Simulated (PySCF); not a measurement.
Compound: C₅H₁₆N₂OSi₂.
Numbering: `[CH3:1][Si:2]([CH3:3])([CH3:4])[O:5][SiH:6]1[NH:7][CH2:8][CH2:9][NH:10]1` (hydrogens: H11, H12, H13 on C1; H14, H15, H16 on C3; H17, H18, H19 on C4; H20 on Si6; H21 on N7; H22, H23 on C8; H24, H25 on C9; H26 on N10)

A GFN2-xTB structure was refined with PySCF, PBE0-D3(BJ)/def2-SVP geometry optimisation, gas phase. Its GFN2-xTB values:

```
coordinate  GFN2-xTB
    C1–Si2   1.888 Å
    C1–H11   1.072 Å
    Si2–C3   1.917 Å
    Si2–O5   1.636 Å
    O5–Si6   1.612 Å
    Si6–N7   1.724 Å
   Si6–N10   1.710 Å
   Si6–H20   1.455 Å
     N7–C8   1.455 Å
    N7–H21   1.006 Å
     C8–C9   1.503 Å
    C8–H22   1.098 Å
    C8–H23   1.097 Å
 C1–Si2–C3    112.1°
 C1–Si2–C4    110.5°
Si2–O5–Si6    153.9°
 C3–Si2–O5    105.8°
 O5–Si6–N7    120.9°
O5–Si6–N10    111.3°
 Si6–N7–C8    112.3°
  N7–C8–C9    106.3°
```

How do these coordinates change at the PBE0-D3(BJ)/def2-SVP level?

| coordinate | PBE0-D3(BJ)/def2-SVP (Å or °) | change |
| --- | --- | --- |
| Si2–C3 | 1.871 | -0.046 |
| Si2–O5 | 1.680 | +0.044 |
| O5–Si6 | 1.654 | +0.042 |
| Si6–H20 | 1.487 | +0.032 |
| Si6–N10 | 1.739 | +0.029 |
| C1–H11 | 1.101 | +0.029 |
| C8–C9 | 1.531 | +0.028 |
| C1–Si2 | 1.874 | -0.014 |
| C8–H23 | 1.109 | +0.012 |
| Si6–N7 | 1.729 | +0.005 |
| N7–H21 | 1.011 | +0.005 |
| C8–H22 | 1.103 | +0.005 |
| N7–C8 | 1.452 | -0.003 |
| Si2–O5–Si6 | 134.7 | -19.2 |
| O5–Si6–N7 | 117.5 | -3.4 |
| O5–Si6–N10 | 112.8 | +1.5 |
| C1–Si2–C3 | 111.3 | -0.8 |
| C3–Si2–O5 | 106.5 | +0.7 |
| Si6–N7–C8 | 111.7 | -0.6 |
| C1–Si2–C4 | 110.0 | -0.5 |
| N7–C8–C9 | 106.1 | -0.2 |

The energy falls by 10.1 kcal/mol over 21 energy and gradient evaluations, the largest force component goes from 0.0340 to 2.8e-04 Eh/bohr, and the atoms move by 1.484 Å rms after alignment. The bond that changes most is Si2–C3 (oxygen-bound silicon to Si-methyl carbon), which shortens by 0.046 Å. Bonds longer at the end by more than 0.005 Å: 16 of 26; shorter: 6. Among the dihedrals that turn most is Si2–O5–Si6–H20, from 104° to -158°. Rotational constants go from 1868, 516.8, 497.8 to 1715, 603.3, 595.9 MHz.

The run used 228 basis functions and 152 SCF cycles in all.

Whether it is a minimum is left open (no frequencies). One conformer, not necessarily the lowest.

Cost: the PBE0-D3(BJ)/def2-SVP geometry optimisation behind this (26 atoms in its input) took 19 min of wall time on one thread of Arm Neoverse V1, with a peak memory of 1 GiB. The host was shared with other jobs.
